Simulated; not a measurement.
[(Me)3Zr]2NH (C6H19NZr2). The state is a singlet with charge 0. Geometry PBE-D4/def2-SVP, basis def2-TZVP.

Cartesian coordinates in Å:
```
Zr 0.588 1.654 -0.494
C -1.181 1.259 -1.789
C 2.427 1.175 -1.668
C 0.711 3.785 0.146
N 0.462 0.372 1.092
Zr -0.405 -1.476 0.982
C 0.296 -2.801 2.634
C 0.114 -2.335 -1.007
C -2.625 -1.274 1.104
H -0.828 0.916 -2.790
H -1.879 0.483 -1.402
H -1.774 2.190 -1.941
H 2.310 1.552 -2.713
H 3.316 1.688 -1.232
H 2.666 0.090 -1.728
H -0.221 4.335 -0.118
H 0.881 3.924 1.237
H 1.555 4.284 -0.386
H 0.845 0.676 2.005
H -0.527 -3.485 2.949
H 1.151 -3.436 2.305
H 0.624 -2.242 3.540
H -0.815 -2.658 -1.531
H 0.756 -3.237 -0.874
H 0.654 -1.642 -1.690
H -3.012 -1.900 1.942
H -2.996 -0.239 1.261
H -3.091 -1.658 0.167
```

| run | HOMO (eV) | LUMO (eV) |
| --- | --- | --- |
| A | -6.15 | -1.83 |
| B | -5.90 | -2.07 |
| C | -5.84 | -1.97 |
| D | -9.53 | 0.60 |
| E | -7.18 | -1.16 |

In the def2 sets Zr takes a core potential; there is no spin–orbit coupling.

Problem. The runs used PBE, PBE0, r2SCAN, revPBE, ωB97M-V. Estimate which is which.

Solution. A r2SCAN (0 % exact exchange); B PBE (0 % exact exchange); C revPBE (0 % exact exchange); D ωB97M-V (range-separated); E PBE0 (25 % exact exchange). Exact exchange lowers occupied and raises empty levels; among semilocal functionals meta-GGAs tend to open the gap a little, and such runs are hard to tell apart. The gap grows from 3.82 eV (PBE) to 10.13 eV (ωB97M-V).

Time and hardware: 5 timed runs behind this (inputs of 28 atoms) took 10 to 49 s of wall time each (median 19 s), on 4 threads of Arm Neoverse V2. Of these: PBE-D4/def2-TZVP single point, 11 s; wB97M-V/def2-TZVP single point, 49 s. Launch command: `dft run in.yaml --threads 4 --pin off --events-out ev --progress --plain --max-ram 6963MiB`. The times give a sense of scale, and aren't a controlled comparison. The hosts were shared, and the program was a development build.
